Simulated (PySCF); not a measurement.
Tc(GeMe3)(CO)5, C₈H₉GeO₅Tc (singlet state).
Structure used (PBE0-D3(BJ)/def2-SVP), in Å, numbered top down from 1:
```
atom  x, y, z in Å
Tc1    0.0170   -0.0094   -1.7426
Ge2   -0.0015   -0.0006    0.9108
C3    -1.1107    1.4668    1.6098
C4    -0.7590   -1.6623    1.6404
C5     1.7942    0.2175    1.6802
H6    -1.1331    1.4152    2.7098
H7    -2.1453    1.3932    1.2427
H8    -0.7091    2.4492    1.3205
H9    -1.7879   -1.8172    1.2820
H10   -0.1591   -2.5399    1.3583
H11   -0.7838   -1.6006    2.7397
H12    2.4586   -0.6092    1.3892
H13    2.2539    1.1617    1.3525
H14    1.7212    0.2320    2.7791
C15   -0.0391    0.0059   -3.6988
O16   -0.0776    0.0173   -4.8413
C17    1.9902    0.0028   -1.6046
O18    3.1255    0.0079   -1.4907
C19   -1.9419   -0.0338   -1.4739
O20   -3.0647   -0.0517   -1.2674
C21    0.0217    1.9586   -1.5387
O22    0.0343    3.0893   -1.3835
C23    0.0534   -1.9801   -1.5726
O24    0.0852   -3.1133   -1.4409
```

Level of theory: TDDFT B3LYP/def2-SVPD, vertical, gas phase, core orbitals frozen in the response, def2 core potentials past Kr in PySCF 2.14.0, density-fitted response routines. Spin–orbit coupling is left out.

Frontier orbitals with the atoms that hold most of them (Löwdin shares over 4%, at most four atoms):

| orbital | ε (eV) | atoms |
| --- | --- | --- |
| HOMO-3 | -8.14 | Tc1 54%, O22 5%, O24 5%, O20 5% |
| HOMO-2 | -7.59 | Tc1 45%, C5 9%, C4 6%, Ge2 6% |
| HOMO-1 | -7.58 | Tc1 44%, C3 11%, Ge2 6%, C15 6% |
| HOMO | -6.80 | Tc1 27%, Ge2 21%, C5 6%, C4 6% |
| LUMO | -1.96 | C21 20%, C23 19%, O22 13%, O24 12% |
| LUMO+1 | -1.96 | C19 20%, C17 19%, O18 13%, O20 13% |
| LUMO+2 | -1.60 | C23 19%, C21 19%, O24 12%, O22 12% |

Within 0.005 eV of a neighbour in this list lie LUMO/LUMO+1.

The HOMO–LUMO gap is 4.84 eV. Where does the response calculation put the lowest singlet, and from which orbitals?

S1 is at 3.85 eV (f = 0.0005), 1.00 eV below the gap, made of HOMO→LUMO/LUMO+1 (99%). S1/S2 lie within about 0.01 eV of each other. Without the coupling terms of the response equations the lowest excitation would equal the gap.

For S1 the Löwdin share of technetium is 27% in HOMO and at most 13% in LUMO.

Next come S2 at 3.85 eV (f 0.0005), HOMO→LUMO/LUMO+1 (99%); S3 at 4.43 eV (f 0.0001), HOMO→LUMO+3 (80%), HOMO→LUMO+2 (13%); S4 at 4.44 eV (f 0.0000), HOMO-1→LUMO/LUMO+1 (≥48%), HOMO-2→LUMO/LUMO+1 (≥44%); S5 at 4.49 eV (f 0.0000), HOMO-2→LUMO/LUMO+1 (≥48%), HOMO-1→LUMO/LUMO+1 (≥29%).

Orbitals of the list HOMO-3 to LUMO+2 that lie within 0.01 eV of each other are written together with a slash and their weights summed (≥ marks a lower bound); for degenerate orbitals outside that list single weights are arbitrary.

Run time: a run of the TDDFT B3LYP/def2-SVPD calculation behind this (24 atoms in its input) needed 3.6 min of wall time on 2 threads of Intel Xeon 6975P-C, with a peak memory of 3.4 GiB. The host was shared with other jobs, which can slow a run.
